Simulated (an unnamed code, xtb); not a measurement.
# Ranking isomers of C2H4BF+

4 gas-phase structures of C2H4BF+, found in a search over its isomers (lower ones may exist). Each was relaxed with GFN2-xTB; where two conformers were screened, the lower at r2SCAN-D4/def2-SVP is listed:

A. a doublet given by its coordinates
B. the doublet with the links of `C[CH][B+]F`
C. a doublet given by its coordinates
D. the doublet with the links of `C[B+][CH]F`

A (Å):

```yaml
atoms:
  - { symbol: C, position_ang: [-1.7662, -0.0619, 2.0205] }
  - { symbol: C, position_ang: [-0.8101, -0.0294, 0.8951] }
  - { symbol: B, position_ang: [-0.2217, -0.2985, 2.3548] }
  - { symbol: F, position_ang: [0.7211, -0.5229, 3.1532] }
  - { symbol: H, position_ang: [-2.1932, 0.8679, 2.3889] }
  - { symbol: H, position_ang: [-2.4149, -0.9254, 2.1480] }
  - { symbol: H, position_ang: [-0.5433, 0.9244, 0.4458] }
  - { symbol: H, position_ang: [-0.7659, -0.8690, 0.2053] }
```

Close contacts (Å): C1–C2 1.48, C1–B3 1.60, C2–B3 1.60, B3–F4 1.26, C1–H5 1.09, C1–H6 1.09, C2–H7 1.09, C2–H8 1.09.

C (Å):

```xyz
8

C    -2.6659    0.7229   -1.0418
C    -2.4917    0.1682    0.1321
B    -1.6238    0.6605    1.3667
F    -2.0338    0.5671    2.5656
H    -2.0635    1.5227   -1.4622
H    -3.4933    0.4390   -1.6953
H    -2.9919   -0.7597    0.4301
H    -0.5492    1.0756    1.1038
```

Close contacts (Å): C1–C2 1.31, C2–B3 1.59, B3–F4 1.27, C1–H5 1.09, C1–H6 1.09, C2–H7 1.10, B3–H8 1.18.

Problem. Estimate their order in r2SCAN-D4/def2-SVP energy at these geometries, lowest first.

Solution. Calculated order at r2SCAN-D4/def2-SVP: B (0.0), A (9.5), C (27.2), D (41.3) kcal/mol.

Energies above the lowest of each column, in kcal/mol; the last columns are at B3LYP-D3(BJ)/def2-SVP geometries and were run for some of them only (a dash: not run or not comparable):

```json
{"structure": "B", "GFN2-xTB": "0.0", "HF/STO-3G": "0.0", "r2SCAN-D4/def2-SVP": "0.0", "B3LYP-D3(BJ)/def2-SVP": "0.0", "CCSD(T)/def2-SVP + ΔMP2/def2-TZVPP": "0.0"}
{"structure": "A", "GFN2-xTB": "10.6", "HF/STO-3G": "23.1", "r2SCAN-D4/def2-SVP": "9.5", "B3LYP-D3(BJ)/def2-SVP": "9.9", "CCSD(T)/def2-SVP + ΔMP2/def2-TZVPP": "8.3"}
{"structure": "C", "GFN2-xTB": "9.3", "HF/STO-3G": "39.0", "r2SCAN-D4/def2-SVP": "27.2", "B3LYP-D3(BJ)/def2-SVP": "–", "CCSD(T)/def2-SVP + ΔMP2/def2-TZVPP": "–"}
{"structure": "D", "GFN2-xTB": "39.1", "HF/STO-3G": "46.9", "r2SCAN-D4/def2-SVP": "41.3", "B3LYP-D3(BJ)/def2-SVP": "–", "CCSD(T)/def2-SVP + ΔMP2/def2-TZVPP": "–"}
```

Every level run on B puts it lowest or level with the lowest. Some further structures that were screened fall inside this span and aren't listed. Flexible structures stand in one conformer each, not always the lowest. Frequencies (B3LYP-D3(BJ)/def2-SVP) were run for A, B alone. Open shells are spin-unrestricted. ΔMP2 is the change of the MP2 energy from the smaller to the larger basis.

Over these structures GFN2-xTB departs from r2SCAN-D4/def2-SVP by 6.6 kcal/mol on average once a common shift is removed. The r2SCAN-D4/def2-SVP energy: about 6.3 s on a shared host (unnamed code).

Hardware for the timed runs behind this: one thread of AMD EPYC (Zen 3). The machines were shared with other jobs. The unnamed code was a development build.
